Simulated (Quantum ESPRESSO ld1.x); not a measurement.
Fm XXI, configuration [Hg]. Method: Dirac Kohn-Sham, PBEsol, spin-unpolarised, spherical densities, point nucleus; computed with ld1.x of Quantum ESPRESSO 7.5.

Spin-orbit splittings of the eigenvalues, e(l+1/2) - e(l-1/2), with zeta = 2 splitting/(2l+1) and mean radii in bohr:

\begin{tabular}{lrrrrr}
shell & occ. & splitting (eV) & zeta (eV) & <r> j=l-1/2 & <r> j=l+1/2 \\ \hline
2p & 6 & 5853 & 3902 & 0.03949 & 0.05090 \\
3p & 6 & 1379 & 919.1 & 0.1208 & 0.1412 \\
3d & 10 & 264.3 & 105.7 & 0.1211 & 0.1270 \\
4p & 6 & 376.3 & 250.9 & 0.2754 & 0.3140 \\
4d & 10 & 66.87 & 26.75 & 0.3073 & 0.3183 \\
4f & 14 & 18.72 & 5.348 & 0.3000 & 0.3052 \\
5p & 6 & 104.3 & 69.55 & 0.5703 & 0.6403 \\
5d & 10 & 16.99 & 6.796 & 0.6785 & 0.6983 \\
\end{tabular}

The calculation behind this took 0.81 s of wall time on one thread (processor not recorded).
